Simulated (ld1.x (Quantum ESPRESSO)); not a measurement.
## How hard is this nickel (Ni) ultrasoft potential?

| Item | Value |
| --- | --- |
| Element | Ni (Z = 28) |
| Generator | ld1.x (Quantum ESPRESSO) 7.5 |
| Type | ultrasoft |
| Functional | LDA (PZ) |
| Relativity | fully relativistic |
| Frozen core | [Ar] |
| Valence charge | 10 |
| Reference configuration | 3d8 4s2 4p0 |
| Partial waves | 4s (bound): rcut 1.65, rcutus 2.25 bohr; 4s channel at 0.05 Ry: rcut 1.65, rcutus 2.25 bohr; 4p (bound, empty): rcut 3.20, rcutus 3.45 bohr; 4p channel at 1.15 Ry: rcut 3.20, rcutus 3.45 bohr; 3d (bound): rcut 1.25, rcutus 1.40 bohr; 3d channel at 4.5 Ry: rcut 1.25, rcutus 1.40 bohr |
| Local potential | all-electron potential smoothed inside 1.25 bohr (lloc = -2) |
| Core correction | Bessel-smoothed model core inside 1.10 bohr |
| Augmentation charge | PSQ, radius 1.15 bohr |

Open shells are filled in proportion to 2j + 1 (rel_dist='average').

The pseudo-atom Hamiltonian at the reference potential is diagonalised in spherical Bessel functions j_l(qr) that vanish at 20 bohr, with q² up to the cutoff. All-electron valence levels (Ry): 4s -0.4311, 4p1/2 -0.1015, 4p3/2 -0.0973, 3d3/2 -0.6822, 3d5/2 -0.6645.

Problem. How do the lowest levels (Ry) of each channel move with the cutoff, and are there ghosts?

Solution.

| cutoff (Ry) | s #1 | s #2 | p1/2 #1 | p3/2 #1 | d3/2 #1 | d5/2 #1 | d5/2 #2 | f #1 | f #2 | Σ f·Δε (mRy) |
| --- | --- | --- | --- | --- | --- | --- | --- | --- | --- | --- |
| 8 | -0.4310 | 0.0075 | -0.1015 | -0.0973 | 0.0648 | 0.0648 | 0.1475 | 0.1143 | 0.2429 | 5891.6 |
| 12 | -0.4311 | 0.0075 | -0.1015 | -0.0973 | 0.0647 | 0.0647 | 0.1471 | 0.1143 | 0.2429 | 5891.0 |
| 18 | -0.4311 | 0.0075 | -0.1015 | -0.0973 | 0.0643 | 0.0643 | 0.1447 | 0.1143 | 0.2429 | 5887.9 |
| 21 | -0.4311 | 0.0075 | -0.1015 | -0.0973 | 0.0634 | 0.0634 | 0.1383 | 0.1143 | 0.2429 | 5880.1 |
| 30 | -0.4311 | 0.0075 | -0.1015 | -0.0973 | -0.3907 | -0.3759 | 0.0666 | 0.1143 | 0.2429 | 2318.7 |
| 40 | -0.4311 | 0.0075 | -0.1015 | -0.0973 | -0.6577 | -0.6402 | 0.0661 | 0.1143 | 0.2429 | 195.8 |
| 50 | -0.4311 | 0.0075 | -0.1015 | -0.0973 | -0.6805 | -0.6629 | 0.0661 | 0.1143 | 0.2429 | 13.7 |
| 60 | -0.4311 | 0.0075 | -0.1015 | -0.0973 | -0.6814 | -0.6637 | 0.0661 | 0.1143 | 0.2429 | 6.8 |
| 70 | -0.4311 | 0.0075 | -0.1015 | -0.0973 | -0.6816 | -0.6639 | 0.0661 | 0.1143 | 0.2429 | 5.3 |
| 90 | -0.4311 | 0.0075 | -0.1015 | -0.0973 | -0.6821 | -0.6644 | 0.0661 | 0.1143 | 0.2429 | 0.9 |
| 110 | -0.4311 | 0.0075 | -0.1015 | -0.0973 | -0.6822 | -0.6645 | 0.0661 | 0.1143 | 0.2429 | 0.7 |
| 400 | -0.4311 | 0.0075 | -0.1015 | -0.0973 | -0.6823 | -0.6646 | 0.0661 | 0.1143 | 0.2429 | 0.0 |

Result: no extra level below or beside the all-electron valence levels (s, p1/2, p3/2, d3/2, d5/2, f tested); 10 mRy is reached at 55 Ry and 1 mRy at 90 Ry.

Its largest configuration-test error is -1194 meV.

Run time: the run behind this needed 2 s of wall time on one thread (processor not recorded).
